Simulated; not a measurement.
Neutral flerovium, configuration [Rn] 5f14 6d10 7s2 7p2 (a chosen configuration; the ground configuration is not known). Calculated with a radial shooting solver on a logarithmic mesh with Libxc functionals: Dirac Kohn-Sham, relativistic LDA (MacDonald-Vosko exchange, VWN5 correlation), spin-unpolarised, spherical densities, finite nucleus; open shells fill j = l - 1/2 first; Fermi nuclear charge, rms radius 6.1 fm.

X-ray form factor f0, the Fourier transform of the density (f0(0) = 114):

sin(theta)/lambda (1/angstrom)  f0 (electrons)
0.05                                   112.510
0.1                                    108.589
0.15                                   103.354
0.2                                     97.731
0.25                                    92.240
0.3                                     87.097
0.4                                     78.013
0.5                                     70.345
0.6                                     63.811
0.8                                     53.374
1                                       45.634
1.25                                    38.632
1.5                                     33.479
2                                       25.704

Run time: the run behind this took 0.26 s of wall time on one thread (processor not recorded).
